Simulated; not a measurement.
Relaxation of MoCp(NO)2(CN) (C6H5MoN3O2) with UKS PBE-D4/def2-SVP.

```sh
$ dft run in.yaml --threads 2 --pin off --events-out ev --progress --plain --max-ram 22528MiB --backend cuda --devices 0, --max-vram 18GiB
```

```yaml
crystal:
  periodic: [false, false, false]
  atoms:
    - {symbol: Mo, position_ang: [0.066287, 0.124685, -0.760712]}
    - {symbol: C, position_ang: [0.842991, -0.885507, 1.254738]}
    - {symbol: C, position_ang: [-0.571490, -1.082436, 1.217346]}
    - {symbol: C, position_ang: [-1.206788, 0.196761, 1.253935]}
    - {symbol: C, position_ang: [-0.176476, 1.198003, 1.322072]}
    - {symbol: C, position_ang: [1.088689, 0.530063, 1.322480]}
    - {symbol: H, position_ang: [1.603228, -1.676151, 1.237107]}
    - {symbol: H, position_ang: [-1.081756, -2.048865, 1.132527]}
    - {symbol: H, position_ang: [-2.288457, 0.378502, 1.235618]}
    - {symbol: H, position_ang: [-0.334348, 2.282353, 1.377040]}
    - {symbol: H, position_ang: [2.073116, 1.011294, 1.377885]}
    - {symbol: N, position_ang: [1.591393, 0.140293, -1.781777]}
    - {symbol: O, position_ang: [2.631453, 0.188708, -2.325700]}
    - {symbol: N, position_ang: [-0.774109, 1.397225, -1.782003]}
    - {symbol: O, position_ang: [-1.315829, 2.286234, -2.326172]}
    - {symbol: C, position_ang: [-0.816457, -1.536306, -1.659697]}
    - {symbol: N, position_ang: [-1.331437, -2.504857, -2.094697]}
basis:
  gaussian: {orbitals: def2-SVP}
magnetization: {spin_polarized: true, initial_magnetization: 2}
hamiltonian: {xc: pbe, dispersion: d4}
scf: {lower_state_search: "off"}
output: {orbitals: {seedname: orbitals}}
relax: {f_tol: 0.03, max_steps: 70}
```

Hardware: 2 threads of AMD EPYC 7R13 on a shared host and a share (18 GiB) of an NVIDIA H100 80GB HBM3. Wall time 19 s, peak host memory 0.9 GiB.

Positions (Å) and forces (eV/Å) at steps 1, 2, 3, 4, 5 of 5:

```xyz
17
step=1 energy=-16695.5044 eV
Mo    0.066    0.125   -0.761   -0.888   -1.673    0.120
C     0.843   -0.886    1.255    0.090    0.190    0.188
C    -0.571   -1.082    1.217    0.006    0.015   -0.109
C    -1.207    0.197    1.254    0.107    0.180    0.192
C    -0.176    1.198    1.322   -0.012    0.008    0.068
C     1.089    0.530    1.322    0.014   -0.005    0.068
H     1.603   -1.676    1.237    0.012    0.014   -0.032
H    -1.082   -2.049    1.133   -0.007   -0.013    0.013
H    -2.288    0.379    1.236    0.004    0.018   -0.032
H    -0.334    2.282    1.377   -0.003   -0.002    0.004
H     2.073    1.011    1.378    0.000   -0.003    0.004
N     1.591    0.140   -1.782   -0.009    0.149    0.495
O     2.631    0.189   -2.326    1.056   -0.079   -0.721
N    -0.774    1.397   -1.782    0.129    0.076    0.495
O    -1.316    2.286   -2.326   -0.656    0.831   -0.722
C    -0.816   -1.536   -1.660    0.399    0.750    0.144
N    -1.331   -2.505   -2.095   -0.243   -0.456   -0.174
17
step=2 energy=-16695.6119 eV
Mo    0.016    0.030   -0.794    0.162    0.304    0.391
C     0.851   -0.868    1.274    0.053    0.090   -0.139
C    -0.564   -1.068    1.242   -0.083   -0.153   -0.008
C    -1.197    0.213    1.274    0.046    0.093   -0.139
C    -0.167    1.215    1.282    0.047   -0.096    0.009
C     1.097    0.547    1.282   -0.105   -0.015    0.008
H     1.614   -1.657    1.256    0.013    0.002    0.012
H    -1.076   -2.037    1.195    0.003    0.006    0.049
H    -2.279    0.398    1.255   -0.006    0.013    0.012
H    -0.324    2.301    1.305    0.001   -0.019   -0.026
H     2.082    1.031    1.306   -0.016   -0.010   -0.027
N     1.636    0.100   -1.718   -0.122   -0.095   -0.101
O     2.714    0.158   -2.212   -0.058    0.017    0.065
N    -0.832    1.412   -1.718   -0.010   -0.154   -0.102
O    -1.387    2.338   -2.213    0.046   -0.037    0.065
C    -0.837   -1.575   -1.774    0.057    0.108   -0.061
N    -1.348   -2.537   -2.243   -0.028   -0.053   -0.008
17
step=3 energy=-16695.6225 eV
Mo    0.025    0.047   -0.774   -0.050   -0.095   -0.011
C     0.851   -0.869    1.274    0.016    0.053    0.007
C    -0.565   -1.070    1.252   -0.029   -0.054   -0.052
C    -1.198    0.213    1.274    0.036    0.042    0.008
C    -0.167    1.213    1.297    0.039   -0.033   -0.007
C     1.096    0.546    1.297   -0.049    0.013   -0.007
H     1.615   -1.657    1.257    0.005    0.003    0.007
H    -1.077   -2.040    1.221    0.004    0.007   -0.013
H    -2.279    0.399    1.256    0.000    0.007    0.007
H    -0.324    2.299    1.314   -0.001   -0.006   -0.002
H     2.081    1.029    1.314   -0.004   -0.004   -0.002
N     1.625    0.091   -1.727    0.046    0.065   -0.010
O     2.696    0.136   -2.239   -0.061   -0.034    0.024
N    -0.834    1.398   -1.728    0.028    0.075   -0.011
O    -1.395    2.310   -2.240    0.006   -0.069    0.024
C    -0.821   -1.545   -1.783    0.020    0.037    0.049
N    -1.329   -2.501   -2.266   -0.003   -0.006   -0.014
17
step=4 energy=-16695.6234 eV
Mo    0.024    0.046   -0.772   -0.026   -0.051    0.008
C     0.851   -0.868    1.275    0.014    0.022   -0.013
C    -0.565   -1.071    1.246   -0.012   -0.022   -0.002
C    -1.197    0.213    1.275    0.011    0.023   -0.013
C    -0.166    1.213    1.297    0.009   -0.015    0.006
C     1.095    0.547    1.297   -0.018   -0.001    0.006
H     1.616   -1.655    1.260    0.004    0.002   -0.002
H    -1.077   -2.040    1.209    0.003    0.005    0.003
H    -2.278    0.401    1.260    0.000    0.005   -0.002
H    -0.323    2.299    1.313   -0.003   -0.002    0.001
H     2.080    1.030    1.314    0.000   -0.003    0.001
N     1.624    0.093   -1.726    0.020    0.034   -0.009
O     2.694    0.135   -2.238   -0.011   -0.023    0.007
N    -0.832    1.397   -1.727    0.017    0.037   -0.010
O    -1.395    2.307   -2.239   -0.013   -0.022    0.007
C    -0.821   -1.545   -1.780    0.007    0.013    0.018
N    -1.329   -2.501   -2.264   -0.001   -0.002   -0.006
17
step=5 energy=-16695.6237 eV
Mo    0.024    0.045   -0.771   -0.003   -0.007    0.026
C     0.852   -0.867    1.273   -0.003   -0.008    0.001
C    -0.565   -1.071    1.244    0.002    0.004   -0.001
C    -1.197    0.215    1.273   -0.005   -0.007    0.001
C    -0.166    1.213    1.298    0.000    0.004    0.003
C     1.095    0.547    1.298    0.003    0.002    0.003
H     1.617   -1.653    1.258    0.001    0.001   -0.001
H    -1.077   -2.040    1.207    0.001    0.001    0.002
H    -2.277    0.403    1.258    0.001    0.001   -0.001
H    -0.323    2.299    1.315   -0.002    0.001    0.000
H     2.080    1.030    1.315    0.002   -0.001    0.000
N     1.624    0.092   -1.724   -0.003    0.015   -0.019
O     2.694    0.128   -2.236    0.013   -0.013    0.004
N    -0.832    1.397   -1.725    0.014    0.007   -0.019
O    -1.401    2.304   -2.237   -0.018    0.003    0.004
C    -0.820   -1.544   -1.779   -0.003   -0.006   -0.004
N    -1.328   -2.499   -2.266    0.002    0.004    0.000
```

In the def2 sets Mo takes a core potential; there is no spin–orbit coupling. At PBE-D4/def2-SVP a singlet of charge 0 lies 1.47 eV below the triplet, each at its own geometry.
